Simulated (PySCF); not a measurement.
**Two-component Hartree-Fock for Pu⁵¹⁺ (plutonium, charge +51)**

Start: [Kr] 4d7; 4d3/2 filled at m_j = -3/2, -1/2, +1/2, +3/2; 4d5/2 filled at m_j = +1/2, +3/2, +5/2. Calculated with PySCF 2.14 in an uncontracted even-tempered set (16 s from 7.7 bohr⁻², ratio 2.8; 14 p from 10 bohr⁻², ratio 2.8; 9 d from 10 bohr⁻², ratio 2.8; 3 f from 41 bohr⁻², ratio 3): generalised Hartree-Fock with the X2C-1e Hamiltonian and a Gaussian nucleus; one run each with spin-orbit coupling (SO) switched off, then screened by Boettger's factors.

```json
{"spinor shell": "1s1/2", "electrons": "2", "ε, spin-free (eV)": "-125157.3", "ε, screened SO (eV)": "-125064.1", "weight of nominal j (screened SO)": "1.000", "rms radius, screened SO (bohr)": "0.0148"}
{"spinor shell": "2s1/2", "electrons": "2", "ε, spin-free (eV)": "-25868.4", "ε, screened SO (eV)": "-25837.2", "weight of nominal j (screened SO)": "1.000", "rms radius, screened SO (bohr)": "0.0599"}
{"spinor shell": "2p1/2", "electrons": "2", "ε, spin-free (eV)": "-21848.4", "ε, screened SO (eV)": "-25005.3", "weight of nominal j (screened SO)": "1.000", "rms radius, screened SO (bohr)": "0.0501"}
{"spinor shell": "2p3/2", "electrons": "4", "ε, spin-free (eV)": "-21848.4", "ε, screened SO (eV)": "-20739.8", "weight of nominal j (screened SO)": "1.000", "rms radius, screened SO (bohr)": "0.0599"}
{"spinor shell": "3s1/2", "electrons": "2", "ε, spin-free (eV)": "-8527.6", "ε, screened SO (eV)": "-8516.3", "weight of nominal j (screened SO)": "1.000", "rms radius, screened SO (bohr)": "0.152"}
{"spinor shell": "3p1/2", "electrons": "2", "ε, spin-free (eV)": "-7393.1", "ε, screened SO (eV)": "-8142.8", "weight of nominal j (screened SO)": "1.000", "rms radius, screened SO (bohr)": "0.144"}
{"spinor shell": "3d3/2", "electrons": "4", "ε, spin-free (eV)": "-6429.8", "ε, screened SO (eV)": "-6551.0", "weight of nominal j (screened SO)": "1.000", "rms radius, screened SO (bohr)": "0.140"}
{"spinor shell": "3d5/2", "electrons": "6", "ε, spin-free (eV)": "-6429.8", "ε, screened SO (eV)": "-6340.2", "weight of nominal j (screened SO)": "1.000", "rms radius, screened SO (bohr)": "0.145"}
{"spinor shell": "4s1/2", "electrons": "2", "ε, spin-free (eV)": "-3812.2", "ε, screened SO (eV)": "-3807.9", "weight of nominal j (screened SO)": "1.000", "rms radius, screened SO (bohr)": "0.315"}
{"spinor shell": "4p1/2", "electrons": "2", "ε, spin-free (eV)": "-3397.2", "ε, screened SO (eV)": "-3647.2", "weight of nominal j (screened SO)": "1.000", "rms radius, screened SO (bohr)": "0.311"}
{"spinor shell": "4p3/2", "electrons": "4", "ε, spin-free (eV)": "-3397.2", "ε, screened SO (eV)": "-3303.6", "weight of nominal j (screened SO)": "1.000", "rms radius, screened SO (bohr)": "0.346"}
{"spinor shell": "4d3/2", "electrons": "4", "ε, spin-free (eV)": "-3028.4", "ε, screened SO (eV)": "-3064.1", "weight of nominal j (screened SO)": "0.998", "rms radius, screened SO (bohr)": "0.327"}
{"spinor shell": "4d5/2", "electrons": "3", "ε, spin-free (eV)": "-3028.4", "ε, screened SO (eV)": "-2999.4", "weight of nominal j (screened SO)": "0.998", "rms radius, screened SO (bohr)": "0.335"}
```

Task: Where does 3p3/2 lie, and what is the 3p spin-orbit splitting (screened SO)?

Result: At -7118.9 eV, 1023.9 eV above 3p1/2.

| quantity | spin-free | screened SO |
| --- | --- | --- |
| E (hartree) | -27680.05792 | -27781.32233 |
| M_J | 9/2 | 9/2 |
| ⟨J²⟩ | 24.751 | 24.751 |
| ⟨L²⟩ | 12.000 | 16.600 |
| ⟨S²⟩ | 3.750 | 2.625 |

Each row is a mean over spinors that exchange with the open shell spreads.

Breit and QED terms are absent; they matter most for the inner s and p1/2 levels.

Densities and radii are taken from the X2C orbitals without a picture-change correction, which distorts them close to the nucleus.

Without spin-orbit coupling the j labels of p, d and f shells carry no meaning; the spin-free column gives the mean over the occupied spinors of each nl shell.

Time and hardware: of two timed runs behind this, the shorter took 9.2 s of wall time and the longer 23 s, on one thread of Arm Neoverse N1. The hosts were shared with other jobs. Work shared with other runs, such as the integrals, isn't counted.
